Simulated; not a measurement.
Reaction (redistribution): `N[SiH2]C(N)[SiH3]` + `C[O][ZnH]` → `[SiH3][O][ZnH]` + `CC(N)[SiH2]N`

Gas-phase electronic energies from the program, PBE0-D4/def2-TZVP geometries. CCSD(T)/CBS adds triple-zeta CCSD(T) − MP2 to the extrapolated MP2 energy (def2 sets, frozen cores). DFT in def2-TZVPP. B3LYP here is the variant with VWN-RPA as its local correlation; programs differ in this. Scalar relativity is left out up to krypton. Each species was taken in one conformer, which may not be the lowest.

| level | ΔE (eV) |
| --- | --- |
| PBE-D4 | -1.70 |
| PBE0-D4 | -1.82 |
| B2PLYP | -1.96 |
| r2SCAN | -1.88 |
| B3LYP | -1.89 |
| SCS-MP2/def2-TZVPP | -2.05 |
| HF/CBS(def2) | -2.16 |
| MP2/CBS(def2) | -2.06 |

(1) What does CCSD(T)/CBS give? (Estimate.)

Largest T1 diagnostic among the species: 0.017.

Results:

(1) The program gave: -1.98 eV. The listed levels differ from it by 0.28, 0.16, 0.02, 0.10, 0.09, -0.07, -0.18, -0.08 eV.

From PBE to PBE0 (25 % exact exchange), in def2-TZVPP and without D4, ΔE moves by −0.13 eV. In def2-TZVPP, CCSD(T) changes the Hartree–Fock value by +0.17 eV (the triples alone add +0.04 eV) and MP2 changes it by +0.09 eV.

CCSD(T)/CBS has its own doubt, a few kJ/mol, so smaller differences from it don't rank the levels.

Wall-clock times of runs on species here: CCSD(T)/def2-TZVPP single point (2 runs), 20 s to 12 min each. They ran on 2 to 4 threads of AMD EPYC 7R13 or Arm Neoverse V2, plus one NVIDIA H100 GPU for one of the runs. Shared hosts and GPUs; development build.
